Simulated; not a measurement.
Consider the substitution at a C–O bond: `COCCOCCOC` + H–F → `COCCF` + `COCCO`.

Isolated molecules relaxed with PBE0-D4/def2-TZVP; ΔE leaves out vibrations. CCSD(T)/CBS is the MP2 limit (def2-TZVPP, def2-QZVPP) plus CCSD(T) − MP2 in def2-TZVPP, frozen cores. This one scheme is used for every species. Each species was taken in one conformer, which may not be the lowest.

```csv
species,CCSD(T)/CBS(def2) energy (Eh)
`COCCOCCOC`,-462.20288
H–F,-100.39570
`COCCF`,-293.30628
`COCCO`,-269.29343
```

(1) Work out ΔE.

Largest T1 diagnostic among the species: 0.011.

Answers

(1) ΔE = (-293.30628) + (-269.29343) − (-462.20288) − (-100.39570) = -0.00113 Eh = -0.03 eV.

In def2-TZVPP, CCSD(T) changes the Hartree–Fock value by +0.25 eV (the triples alone add +0.03 eV) and MP2 changes it by +0.30 eV. The D4 term adds +0.13 eV with B3LYP and +0.08 eV with PBE0; it sums over pairs of atoms, weighted by their polarisabilities, and B3LYP, whose exchange is more repulsive, gets the larger term. From PBE to PBE0 (25 % exact exchange), in def2-TZVPP and without D4, ΔE moves by +0.03 eV.

B3LYP here is the variant with VWN-RPA as its local correlation; programs differ in this.

Wall-clock times of runs on species here (2 to 12 atoms): CCSD(T)/def2-QZVPP single point, 0.75 s on 2 threads; PBE0-D4/def2-TZVP vibrational analysis (2 runs), 1.2 s to 2.2 min each on 2 to 4 threads. The processor was Arm Neoverse V1 (where recorded). Some hosts were shared, and the program was a development build.
